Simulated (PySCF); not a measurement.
## How methods differ on the ionisation energy of Mt⁶⁶⁺

Mt⁶⁶⁺ [Kr] 4d7 (4F) → Mt⁶⁷⁺ [Kr] 4d6 (5D), as a difference of total energies. Calculation: PySCF 2.14, in an even-tempered Gaussian basis (17 s from 11 bohr⁻², ratio 2.5; 14 p from 14 bohr⁻², ratio 2.5; 8 d from 14 bohr⁻², ratio 2.5; 4 f from 65 bohr⁻², ratio 2.7; 3 g from 98 bohr⁻², ratio 2.7); the spin-free X2C one-electron Hamiltonian (Gaussian nucleus). Correlated levels: outer shells: [Ar] 3d10 frozen; virtual orbitals above 40 to 60 times the deepest correlated orbital energy dropped. The calculations carry no spin-orbit coupling.

```tsv
method	ionisation energy (eV)
UHF	4790.0
LDA	4791.9
PBE	4792.4
PBE0	4792.4
r2SCAN	4792.1
TPSS	4792.3
PW91	4792.9
MP2 (outer shells)	4790.2
SCS-MP2 (outer shells)	4790.4
```

Spin-orbit coupling is strong in these open shells (close to jj coupling). The scalar numbers leave it out and a first-order estimate fails, so it can dominate the gap to the real levels.

Breit and QED terms and the two-electron picture change are absent.

For comparison: 4740 ± 40 eV (theoretical estimate listed by NIST; NIST Atomic Spectra Database, ionization energies).
